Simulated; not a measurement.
Relaxed structures of C2H4OSi, singlet (PBE0-D4/def2-TZVP; forces vanish, vibrations not checked; lower isomers may exist, and structures with a doubtful reference or unclear bonds are left out; Å). Program: an electronic-structure code. Basis: def2-TZVPP. Cores are frozen in the correlated methods.

Task: Rank them by CCSD(T) energy, lowest first, and give each one's height above the lowest. Links in brackets join atoms within 1.22 times the sum of their covalent radii (1.1 for two metals). (Judge from chemistry; the value comes from the calculation.)
A.
C₂H₄OSi (OC#C[SiH3])
```
8
angstrom
O 2.5884 0.9016 0.4445
C 1.3798 0.4809 0.2418
C 0.2586 0.0492 0.1133
Si -1.4176 -0.5982 -0.0901
H 2.8577 1.5111 -0.2539
H -2.3729 0.1402 0.7750
H -1.8407 -0.4478 -1.5060
H -1.4534 -2.0370 0.2754
```
B.
C₂H₄OSi (O=C=C[SiH3])
```
8
angstrom
O 2.1628 0.9516 -0.5461
C 1.3153 0.5140 0.1058
C 0.3339 0.0142 0.8096
Si -1.2274 -0.5211 -0.0205
H 0.4832 -0.0671 1.8800
H -2.3911 0.2353 0.5106
H -1.0868 -0.2627 -1.4753
H -1.4753 -1.9686 0.2072
```
C.
C₂H₄OSi ([OH][C][CH][SiH2])
```
8
angstrom
O 1.7509 1.3675 0.2767
C 1.7240 0.2064 0.8587
C 0.8638 -0.7686 0.3837
Si -0.7934 -0.3159 -0.0125
H 1.2172 1.3622 -0.5609
H -1.3036 0.9961 0.4457
H 1.1448 -1.8162 0.4117
H -1.8486 -1.3558 -0.0462
```

Result: Computed: B (0.000 eV), A (1.339 eV), C (3.227 eV). Heights count from the lowest.

The T1 diagnostic stays at or below 0.027. The T1 diagnostic is large here, which may signal multireference character or strong orbital relaxation, so CCSD(T) is less sure. The restricted Hartree–Fock reference is unstable towards an unrestricted one at one or more of these structures.

For scale, one of the runs: CCSD(T)/def2-TZVPP, 191 basis functions, launched by `dft run in.yaml --threads 2 --pin off --events-out ev --progress --plain --max-ram 4352MiB`. Hardware: 2 CPU threads of an Arm Neoverse N1, shared host. Wall time 93 s; peak host memory 2.1 GiB.
